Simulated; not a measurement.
Input (RI-MP2/def2-TZVPPD): A basis named .json is the Basis Set Exchange file of that set.

Input:
```yaml
crystal:
  periodic: [false, false, false]
  atoms:
    - {symbol: Sr, position_ang: [-0.00000000, -0.00000000, -0.38660307]}
    - {symbol: F, position_ang: [0.00000000, 0.00000000, 1.63232406]}
basis:
  gaussian:
    orbitals: def2-TZVPPD.json
    fitting: {mean_field: def2-universal-jkfit, correlation: def2-TZVPPD-RIFIT.json}
total_charge: 2
magnetization: {spin_polarized: true, initial_magnetization: 1}
correlation: {method: mp2, electrons: outside_noble_gas}
```

Output:

```
WARN dft: RAYON_NUM_THREADS=1 ignored (pool sized by the plan → 1); use --threads N
Functional definition: HF
integrals: 0.01 GiB planned
188 factors; integrals over basis functions are off by at most 1.6e0 eV
201 factors; integrals over basis functions are off by at most 5.5e-1 eV
mean field: 0.10 GiB planned
mean field evaluation 1: about -3477.0460 eV, gradient 9.7e1 eV
mean field evaluation 2: about -3428.9937 eV, gradient 1.5e2 eV
mean field evaluation 4: about -3514.3172 eV, gradient 5.3e0 eV
mean field evaluation 8: about -3514.5457 eV, gradient 1.0e-4 eV
mean field evaluation 16: about -3514.5873 eV, gradient 8.6e-2 eV
mean field evaluation 32: about -3477.0460 eV, gradient 9.7e1 eV
mean field evaluation 64: about -3514.5844 eV, gradient 2.0e0 eV
mean field evaluation 96: about -3510.7128 eV, gradient 1.3e1 eV
mean field -3514.61094239 eV, -129.1595698438 hartree, gradient 1.3e-6 eV, S^2 0.753751; 11 other end points of the search recorded, 0 dependent functions left out
5 core orbitals not correlated, not the lowest: weight in the atoms' cores, before any rotation towards them, 0.892 or more for the frozen orbitals, at most 0.066 for the correlated occupied ones
reference -3514.61094239 eV, -129.1595698438 hartree; 4, 3 occupied and 71, 72 virtual orbitals, 201 factors
second order -5.36412481 eV of doubles, -0.00000000 eV of singles
Total energy: -3519.97506720 eV, -129.3566977947 hartree
```
